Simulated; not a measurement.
Consider the cleavage of the P–Si bond: `C[Si](C)(C)P` + `NCS` → `NCSP` + trimethylsilane.

Computed with an electronic-structure code on PBE0-D4/def2-TZVP structures; ΔE is electronic, products minus reactants. CBS: MP2 limit from def2 TZ/QZ plus the TZ coupled-cluster correction, frozen cores. DFT in def2-TZVPP. B3LYP here is the variant with VWN-RPA as its local correlation; programs differ in this. HSE06 is defined as in plane-wave codes. One conformer a species, not always the lowest.

`C[Si](C)(C)P`:

```xyz
16

C    -1.484    0.766    0.545
Si    0.077   -0.060   -0.081
C     0.491   -1.542    0.990
C     1.497    1.163   -0.072
P    -0.140   -0.812   -2.208
H    -1.349    1.118    1.573
H    -1.750    1.626   -0.074
H    -2.328    0.071    0.535
H     1.402   -2.036    0.644
H    -0.317   -2.278    0.979
H     0.648   -1.232    2.027
H     2.419    0.700   -0.431
H     1.677    1.534    0.941
H     1.282    2.024   -0.710
H    -1.397   -1.433   -1.973
H    -0.728    0.391   -2.685
```

`NCS`:

```xyz
8

N     0.100   -0.718   -0.878
C     0.383    0.023    0.329
S    -0.023    1.781    0.182
H     0.407   -1.679   -0.783
H    -0.893   -0.727   -1.073
H     1.460    0.001    0.509
H    -0.106   -0.349    1.238
H    -1.328    1.667    0.476
```

`NCSP`:

Cartesian coordinates in Å:
```
N -0.500 1.622 0.101
C 0.658 0.882 0.468
S 1.083 -0.617 -0.541
P -0.624 -1.761 -0.108
H -1.344 1.083 0.254
H -0.473 1.901 -0.871
H 0.579 0.566 1.508
H 1.553 1.500 0.369
H 0.007 -2.983 0.241
H -0.939 -2.193 -1.422
```

`C[SiH](C)C`:

```xyz
14

C    -1.097    0.464    1.322
Si   -0.327   -0.293   -0.209
C     1.176   -1.311    0.253
C     0.144    1.047   -1.432
H    -1.987    1.046    1.069
H    -1.393   -0.307    2.037
H    -0.391    1.132    1.823
H    -1.332   -1.192   -0.853
H     1.938   -0.687    0.728
H     1.625   -1.774   -0.630
H     0.912   -2.109    0.952
H    -0.727    1.638   -1.724
H     0.881    1.728   -0.998
H     0.578    0.618   -2.339
```

| level | ΔE (kcal/mol) |
| --- | --- |
| r2SCAN-D4 | -1.5 |
| r2SCANh-D4 | -1.3 |
| r2SCAN0-D4 | -0.9 |
| HSE06-D4 | -0.6 |
| B3LYP | -2.3 |
| CCSD/def2-SVP | 1.6 |
| SCS-MP2/def2-TZVPP | -0.8 |
| CCSD/CBS(def2) | 0.0 |

What does CCSD(T)/CBS give? (Estimate.)

The program gave: -0.2 kcal/mol. The listed levels differ from it by -1.3, -1.1, -0.7, -0.4, -2.1, 1.8, -0.6, 0.2 kcal/mol.

Largest T1 diagnostic among the species: 0.012.

In def2-TZVPP, CCSD(T) changes the Hartree–Fock value by +1.9 kcal/mol (the triples alone add −0.2 kcal/mol) and MP2 changes it by +1.2 kcal/mol. The D4 term adds +0.8 kcal/mol with B3LYP and +0.5 kcal/mol with PBE0; it sums over pairs of atoms, weighted by their polarisabilities, and B3LYP, whose exchange is more repulsive, gets the larger term.

CCSD(T)/CBS has its own doubt, a few kJ/mol and more with outer-core shells, so smaller differences from it don't rank the levels.

Wall times of runs on species here (8 to 16 atoms): PBE0-D4/def2-TZVPP single point (4 runs), 1.8 to 4.7 s each; CCSD(T)/def2-SVP single point (4 runs), 1.1 to 9 s each; r2SCAN-D4/def2-TZVPP single point (4 runs), 3.3 to 8 s each; r2SCANh-D4/def2-TZVPP single point (4 runs), 3.3 to 8.5 s each; PBE0-D4/def2-TZVP relaxation (4 runs), 16 to 50 s each; PBE0-D4/def2-TZVP vibrational analysis (4 runs), 53 s to 4.2 min each. They ran on 2 to 4 threads of Arm Neoverse V1 or Arm Neoverse V2 (where recorded). Some hosts were shared, and the program was a development build.
